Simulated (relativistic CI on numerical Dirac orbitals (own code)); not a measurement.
**Slater and spin-orbit integrals, Es LXXVI**

These numbers are calculated, not measured: Dirac-Coulomb-Breit CI, KLI orbitals optimised for each configuration, a model potential for QED, unscaled Slater integrals (own radial code, finite nucleus).

Slater integrals F^k, G^k are unscaled and averaged over j, outside the closed core [Ne]; ζ comes from projecting the Hamiltonian with its Breit term on Σ l·s of the shell.

- 3s2.3p6.3d6: F^2(3d,3d) = 856390, F^4(3d,3d) = 553110, ζ(3d) = 897920 cm⁻¹; <r>(3d) = 0.1192, <r^2>(3d) = 0.01645 (bohr units).
- 3s2.3p5.3d7: ζ(3p) = 7.5765e+06, F^2(3d,3d) = 855680, F^4(3d,3d) = 552630, F^2(3p,3d) = 746530, G^1(3p,3d) = 795560, G^3(3p,3d) = 528910, ζ(3d) = 893380 cm⁻¹; <r>(3p) = 0.1303, <r^2>(3p) = 0.01985, <r>(3d) = 0.1192, <r^2>(3d) = 0.01647 (bohr units).
- 3s2.3p4.3d8: F^2(3p,3p) = 732700, ζ(3p) = 7.5758e+06, F^2(3d,3d) = 854940, F^4(3d,3d) = 552130, F^2(3p,3d) = 746210, G^1(3p,3d) = 795620, G^3(3p,3d) = 528840, ζ(3d) = 888860 cm⁻¹; <r>(3p) = 0.1303, <r^2>(3p) = 0.01986, <r>(3d) = 0.1193, <r^2>(3d) = 0.0165 (bohr units).

(1) Give the Racah parameters of the d shell in 3s2.3p6.3d6.

Averages of the first 10 configurations, taken without configuration mixing, which lowers the lowest level and can move excited configurations by several eV; other configurations of the list can lie among them:

```
 Configuration  Parity  States  Average energy above the lowest level (eV)
   3s2.3p6.3d6    even     210                                       459.2
   3s2.3p5.3d7     odd     720                                      1605.1
   3s2.3p4.3d8    even     675                                      2763.1
    3s.3p6.3d7    even     240                                      2924.2
       3p6.3d8    even      45                                      5405.5
    3s.3p5.3d8     odd     540                                      4067.5
3s2.3p6.3d5.4s    even     504                                      4014.7
3s2.3p6.3d5.4p     odd    1512                                      4520.1
3s2.3p4.3d7.4s    even    3600                                      6292.4
3s2.3p6.3d5.4d    even    2520                                      4967.2
```

Results:

(1) B = F²/49 − 5F⁴/441 = 11206 cm⁻¹ and C = 35F⁴/441 = 43898 cm⁻¹.

The run behind this took 1.1 s on one thread (processor not recorded).
